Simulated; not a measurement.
Reactions of `CB(F)[SeH]`.

Isolated molecules relaxed with PBE0-D4/def2-TZVP; ΔE leaves out vibrations. CCSD(T)/CBS adds triple-zeta CCSD(T) − MP2 to the extrapolated MP2 energy (def2 sets, frozen cores). This one scheme is used for every species. For Se outer-core shells are correlated without core-valence functions, which leaves a few kJ/mol of doubt a bond. Scalar relativity is left out up to krypton. Each species was taken in one conformer, which may not be the lowest.

Task: Order these by ΔE at CCSD(T)/CBS, lowest first. (Best estimate.)
A. `CB(F)[SeH]` + SiH₄ → `FB([SiH3])[SeH]` + CH₄
B. `CB(F)[SeH]` + `CCO` → `CCOB(C)F` + H₂Se
C. `CB(F)[SeH]` + `BCC1CC=N1` → `BCB(C)F` + `[SeH]C1CC=N1`
D. `CB(F)[SeH]` + `C=N` → `C=NB(C)F` + H₂Se

Result: B (-81.5 kJ/mol), D (-8.6 kJ/mol), A (+24.2 kJ/mol), C (+55.5 kJ/mol).

Largest T1 diagnostic: 0.013, for `FB([SiH3])[SeH]`.

Wall-clock times of runs on species here: PBE0-D4/def2-TZVP vibrational analysis (8 runs), 1.7 s to 2.7 min each. They ran on 2 to 4 threads of AMD EPYC 7B13 or AMD EPYC 7R13 (where recorded). Some shared hosts; development build.
